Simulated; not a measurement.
Computed order of ionisation of flerovium. At each step one electron was removed from each of the four highest sub-shells of the ion before, moves of one valence electron (up to charge 6) and the configuration listed by NIST were tried, and the lowest configuration was kept. Calculated with a radial shooting solver on a logarithmic mesh with Libxc functionals: non-relativistic Kohn-Sham, PBE, spin-polarised, spherical densities, point nucleus. Open shells are filled with parallel spins first.

| species | lowest configuration found | margin to the next tried (eV) | IE (eV) |
|---|---|---|---|
| Fl | [Rn] 5f14 6d10 7s2 7p2 | 3.500 | 6.758 |
| Fl+ | [Rn] 5f14 6d10 7s2 7p1 | 4.287 | 12.714 |
| Fl2+ | [Rn] 5f14 6d10 7s2 | 5.315 | 25.701 |
| Fl3+ | [Rn] 5f14 6d10 7s1 | 6.642 | 34.533 |
| Fl4+ | [Rn] 5f14 6d10 | 19.600 | 64.882 |
| Fl5+ | [Rn] 5f14 6d9 | 22.661 | 79.258 |
| Fl6+ | [Rn] 5f14 6d8 | 25.687 | 94.111 |
| Fl7+ | [Rn] 5f14 6d7 | 48.276 | 109.38 |
| Fl8+ | [Rn] 5f14 6d6 | 49.196 | 124.99 |
| Fl9+ | [Rn] 5f14 6d5 | 50.130 | 145.67 |
| Fl10+ | [Rn] 5f14 6d4 | 46.320 | 162.52 |
| Fl11+ | [Rn] 5f14 6d3 | 47.890 | 179.68 |
| Fl12+ | [Rn] 5f14 6d2 | 49.556 | 197.12 |
| Fl13+ | [Rn] 5f14 6d1 | 51.335 | 214.80 |

Relativity is left out here, which matters for elements this heavy. Open shells are spherical and high-spin; term and fine-structure splittings are not resolved.

Run times: 15 timed runs behind this took 0.25 to 3.9 s of wall time each (median 0.27 s), on one thread (processor not recorded).
